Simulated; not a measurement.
`[F][Zr]([F])([F])[c]1ccccc1` + NH₃ → `[NH2][Zr]([F])([F])[F]` + benzene  (ligand exchange at a Zr–C bond)

Calculated with an electronic-structure code (gas phase, PBE0-D4/def2-TZVP geometries, no zero-point term in ΔE). CCSD(T)/CBS adds triple-zeta CCSD(T) − MP2 to the extrapolated MP2 energy (def2 sets, frozen cores). This one scheme is used for every species. DFT in def2-TZVPP. HSE06 is defined as in plane-wave codes. Elements past krypton have def2 core potentials. For Zr outer-core shells are correlated without core-valence functions, which leaves a few kJ/mol of doubt a bond. Each species was taken in one conformer, which may not be the lowest.

```
             level  ΔE (kJ/mol)  difference from CCSD(T)/CBS
            PBE-D4        -98.2                          0.6
           BLYP-D4       -100.4                         -1.6
         r2SCAN-D4       -103.4                         -4.6
          HSE06-D4        -99.9                         -1.1
         CAM-B3LYP       -115.2                        -16.4
           LC-ωPBE       -112.5                        -13.7
      MP2/def2-SVP        -97.3                          1.5
CCSD(T)/def2-TZVPP        -96.2                          2.6
    MP2/def2-QZVPP        -96.0                          2.8
      HF/CBS(def2)       -116.5                        -17.7
       CCSD(T)/CBS        -98.8                            0
```

Largest T1 diagnostic among the species: 0.017.

The D4 term adds +8.2 kJ/mol with B3LYP and +5.1 kJ/mol with PBE0; it sums over pairs of atoms, weighted by their polarisabilities, and B3LYP, whose exchange is more repulsive, gets the larger term. From BLYP to BHLYP (50 % exact exchange), in def2-TZVPP and without D4, ΔE moves by −4.0 kJ/mol. Leaving LDA and LC-ωPBE aside and taking each functional with its dispersion term where it has one, the values, not all of them listed here, spread over 13.1 kJ/mol, from CAM-B3LYP-D4 to revPBE-D4. LDA lies −3.5 kJ/mol from PBE without D4.

B3LYP here is the variant with VWN-RPA as its local correlation; programs differ in this.

CCSD(T)/CBS has its own doubt, a few kJ/mol and more with outer-core shells, so smaller differences from it don't rank the levels.

Wall-clock times of runs on species here (4 to 15 atoms): revPBE-D4/def2-TZVPP single point (4 runs), 0.56 to 4 s each on 2 to 4 threads, plus one NVIDIA H100 GPU for one of the runs; PBE0-D4/def2-TZVPP single point (4 runs), 0.46 to 4.7 s each on 2 to 4 threads, plus one NVIDIA H100 GPU for one of the runs; MP2/def2-QZVPP single point (3 runs), 6.5 to 39 s each on 4 threads, plus one NVIDIA H100 GPU for one of the runs; CCSD(T)/def2-TZVPP single point (4 runs), 1.6 s to 3.4 min each on 2 to 4 threads, plus one NVIDIA H100 GPU for one of the runs. They ran on various AMD EPYC and Arm Neoverse processors. The hosts and some GPUs were shared with other jobs. The program was a development build.
